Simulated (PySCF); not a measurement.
Choosing a molecule for a target property.

Species are written as SMILES; each is one conformer at its optimised geometry, gas phase, non-relativistic unless stated. Electronic properties by PySCF.

The conformers computed, where there is a choice (atom-mapped SMILES and torsion angles):
- `[O:1]=[C:2]([OH:3])[GeH:4]([GeH3:5])[GeH3:6]`: O1–C2–Ge4–Ge5 -131°, H–O3–C2–O1 0°
- `[CH3:1][c:2]1[cH:3][cH:4][c:5]([OH:6])[c:7]([CH3:8])[cH:9]1`: H–O6–C5–C4 0°
- `[H]/[N:1]=[CH:2]\[CH2:3][CH:4]([F:5])[F:6]`: N1–C2–C3–C4 126°, C2–C3–C4–F5 61°
- `[CH3:1][c:2]1[cH:3][cH:4][cH:5][c:6]([CH3:7])[c:8]1[NH2:9]`: H–N9–C8–C6 -159°, H–N9–C8–C6 -23°

The conformers of `C=C[C@@H]1C[C@@H]2C[C@]2(CF)C1` aren't listed.

(1) Wanted: dipole moment between 1.3 D and 5 D (CAM-B3LYP/def2-SVPD) and smallest rotational constant above 0.7 GHz (PBE0-D3(BJ)/def2-SVP), at PBE0-D3(BJ)/def2-SVP geometries. Which candidate meets both?
A. `[C](O)([GeH]([GeH3])[GeH3])=O`
B. `Fc1cccc(F)c1F`
C. `[BH3-][P+]1(C)C=CCC=C1`
D. `c1(C)cc(C)ccc1O`

(2) Wanted: HOMO energy above -7.2 eV (CAM-B3LYP/def2-SVPD) and electronic spatial extent ⟨r²⟩ about the centre of nuclear charge above 800 bohr² (CAM-B3LYP/def2-SVPD), at PBE0-D3(BJ)/def2-SVP geometries. Which candidate meets both?
A. `[H]/N=C\CC(F)F`
B. `[NH]([GeH3])B`
C. `O=[C](O)[GeH]([GeH3])[GeH3]`
D. `CC1=CC(C)=C(O)C=C1`
E. `FC1=CC=CC(F)=C1F`
F. `Cc1cccc(C)c1N`
G. `[BH3-][P+]1(C)C=CCC=C1`

(3) Wanted: lowest triplet excitation (Tamm–Dancoff) below 4.4 eV (TDA CAM-B3LYP/def2-SVPD) and HOMO–LUMO gap below 9.6 eV (CAM-B3LYP/def2-SVPD), at PBE0-D3(BJ)/def2-SVP geometries. Which candidate meets both?
A. `B[NH][GeH3]`
B. `O=[C](O)[GeH]([GeH3])[GeH3]`
C. `Cc1ccc(O)c(C)c1`
D. `C([C@]12C[C@@H](C[C@@H]2C1)C=C)F`

(4) Wanted: vertical ionisation energy above 9.6 eV (ΔSCF CAM-B3LYP/def2-SVPD) and static isotropic polarisability above 100 au (CAM-B3LYP/def2-SVPD), at PBE0-D3(BJ)/def2-SVP geometries. Which candidate meets both?
A. `Cc1ccc(O)c(C)c1`
B. `B[NH][GeH3]`
C. `[BH3-][P+]1(C)C=CCC=C1`
D. `[GeH3][GeH]([C](O)=O)[GeH3]`
E. `[C@@H]12C[C@@H](C=C)C[C@]2(C1)CF`

Answers

(1) B. Computed values:
| species | dipole moment | smallest rotational constant |
| --- | --- | --- |
| c1(C)cc(C)ccc1O | 0.99 D | 0.921 GHz |
| [C](O)([GeH]([GeH3])[GeH3])=O | 1.70 D | 0.487 GHz |
| Fc1cccc(F)c1F | 3.02 D | 1.003 GHz |
| [BH3-][P+]1(C)C=CCC=C1 | 6.06 D | 1.239 GHz |

(2) F. Computed values:
| species | HOMO energy | electronic spatial extent ⟨r²⟩ about the centre of nuclear charge |
| --- | --- | --- |
| [NH]([GeH3])B | -9.72 eV | 370 bohr² |
| [H]/N=C\CC(F)F | -9.51 eV | 663 bohr² |
| O=[C](O)[GeH]([GeH3])[GeH3] | -9.04 eV | 2127 bohr² |
| FC1=CC=CC(F)=C1F | -8.93 eV | 1030 bohr² |
| [BH3-][P+]1(C)C=CCC=C1 | -8.60 eV | 1175 bohr² |
| CC1=CC(C)=C(O)C=C1 | -7.37 eV | 1280 bohr² |
| Cc1cccc(C)c1N | -6.95 eV | 1206 bohr² |

(3) C. Computed values:
```csv
species,lowest triplet excitation (Tamm–Dancoff),HOMO–LUMO gap
Cc1ccc(O)c(C)c1,3.91 eV,8.24 eV
C([C@]12C[C@@H](C[C@@H]2C1)C=C)F,4.37 eV,10.04 eV
O=[C](O)[GeH]([GeH3])[GeH3],4.50 eV,9.23 eV
B[NH][GeH3],6.03 eV,10.55 eV
```

(4) D. Computed values:
```
                         species  vertical ionisation energy  static isotropic polarisability
                 Cc1ccc(O)c(C)c1                     8.01 eV                          99.1 au
          [BH3-][P+]1(C)C=CCC=C1                     9.22 eV                         112.3 au
[C@@H]12C[C@@H](C=C)C[C@]2(C1)CF                     9.48 eV                         102.8 au
     [GeH3][GeH]([C](O)=O)[GeH3]                     9.69 eV                         121.8 au
                     B[NH][GeH3]                    10.55 eV                          55.2 au
```

Wall-clock times: PBE0-D3(BJ)/def2-SVP geometry optimisation (4 runs, 12 to 20 atoms), 65 s to 5.1 min each; TDDFT CAM-B3LYP/def2-SVPD (8 runs, 9 to 23 atoms), 48 s to 14 min each. They ran on one thread of various AMD EPYC, Arm Neoverse and Intel Xeon processors (where recorded). Each time covers all that its run computed. Some hosts were shared with other jobs, which can slow a run.
